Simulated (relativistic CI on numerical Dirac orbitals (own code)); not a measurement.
# Energy levels of Db CIV

Calculated at this level of theory: Dirac-Coulomb-Breit CI, separate exchange-only KLI orbitals for each configuration, a model potential for QED, unscaled Slater integrals (own radial code, finite nucleus).

CI space: 1s2, 1s 2s, 1s 2p, 1s 3s, 1s 3p, 1s 3d, 1s 4s, 1s 4p, 1s 4d, 1s 4f, 1s 5s, 1s 5p, 1s 5d, 1s 5f, 1s 5g, 1s 6s, 1s 6p, 1s 6d, 2s2. Levels of other configurations are missing.

| No. | Configuration | Term | J | E (Ry) | % | Next component (%) |
| --- | --- | --- | --- | --- | --- | --- |
| 1 | 1s2 | 1S | 0 | 0.0 | 100 |  |
| 2 | 1s 2s | 3S | 1 | 9672.0 | 100 |  |
| 3 | 1s 2p | 3P° | 1 | 9680.5 | 67 | 33 1P° |
| 4 | 1s 2p | 3P° | 0 | 9695.7 | 100 |  |
| 5 | 1s 2s | 1S | 0 | 9700.1 | 100 |  |
| 6 | 1s 2p | 3P° | 2 | 10309.7 | 100 |  |
| 7 | 1s 2p | 1P° | 1 | 10315.1 | 67 | 33 3P° |
| 8 | 1s 3s | 3S | 1 | 11665.9 | 100 |  |
| 9 | 1s 3p | 3P° | 1 | 11667.7 | 67 | 33 1P° |
| 10 | 1s 3p | 3P° | 0 | 11671.5 | 100 |  |
| 11 | 1s 3s | 1S | 0 | 11673.3 | 100 |  |
| 12 | 1s 3p | 3P° | 2 | 11855.5 | 100 |  |
| 13 | 1s 3d | 3D | 2 | 11855.8 | 60 | 40 1D |
| 14 | 1s 3d | 3D | 1 | 11856.7 | 100 |  |
| 15 | 1s 3p | 1P° | 1 | 11857.2 | 67 | 33 3P° |
| 16 | 1s 3d | 3D | 3 | 11898.7 | 100 |  |
| 17 | 1s 3d | 1D | 2 | 11899.3 | 60 | 40 3D |
| 18 | 1s 4s | 3S | 1 | 12332.9 | 100 |  |
| 19 | 1s 4p | 3P° | 1 | 12333.5 | 67 | 33 1P° |
| 20 | 1s 4p | 3P° | 0 | 12335.0 | 100 |  |
| 21 | 1s 4s | 1S | 0 | 12335.8 | 100 |  |
| 22 | 1s 4p | 3P° | 2 | 12411.3 | 100 |  |
| 23 | 1s 4d | 3D | 2 | 12411.4 | 60 | 40 1D |
| 24 | 1s 4d | 3D | 1 | 12411.8 | 100 |  |
| 25 | 1s 4p | 1P° | 1 | 12412.0 | 67 | 33 3P° |
| 26 | 1s 4f | 3F° | 3 | 12429.8 | 57 | 43 1F° |
| 27 | 1s 4d | 3D | 3 | 12429.8 | 100 |  |
| 28 | 1s 4f | 3F° | 2 | 12429.9 | 100 |  |
| 29 | 1s 4d | 1D | 2 | 12430.0 | 60 | 40 3D |
| 30 | 1s 4f | 3F° | 4 | 12438.3 | 100 |  |
| 31 | 1s 4f | 1F° | 3 | 12438.4 | 57 | 43 3F° |
| 32 | 1s 5s | 3S | 1 | 12629.5 | 100 |  |
| 33 | 1s 5p | 3P° | 1 | 12629.8 | 67 | 33 1P° |
| 34 | 1s 5p | 3P° | 0 | 12630.5 | 100 |  |
| 35 | 1s 5s | 1S | 0 | 12630.9 | 100 |  |
| 36 | 1s 5p | 3P° | 2 | 12668.9 | 100 |  |
| 37 | 1s 5d | 3D | 2 | 12669.0 | 60 | 40 1D |
| 38 | 1s 5d | 3D | 1 | 12669.2 | 100 |  |
| 39 | 1s 5p | 1P° | 1 | 12669.3 | 67 | 33 3P° |
| 40 | 1s 5f | 3F° | 3 | 12678.4 | 57 | 43 1F° |
| 41 | 1s 5d | 3D | 3 | 12678.4 | 100 |  |
| 42 | 1s 5f | 3F° | 2 | 12678.5 | 100 |  |
| 43 | 1s 5d | 1D | 2 | 12678.5 | 60 | 40 3D |
| 44 | 1s 5g | 3G | 4 | 12682.8 | 55 | 45 1G |
| 45 | 1s 5f | 3F° | 4 | 12682.8 | 100 |  |

Energies count from the lowest computed level; ° marks odd parity.

The mean weight of the leading LS term, summed over parents, in these 45 levels is 85 %, and that of the leading jj configuration (from the same eigenvectors) 100 %, so jj coupling describes them better and the LS labels are nominal.

At this charge energies of transitions that change n are usually good to better than 1 %, and those within a shell (Δn = 0) to a few per cent.

LS names give the leading component of a level, which can be under half, so a name can repeat, a term be missing and a line seem to break the LS rules.

Time and hardware: a run of the calculation behind this took 2.5 s on one thread of Arm Neoverse V2. The host was shared, so the time is rough.
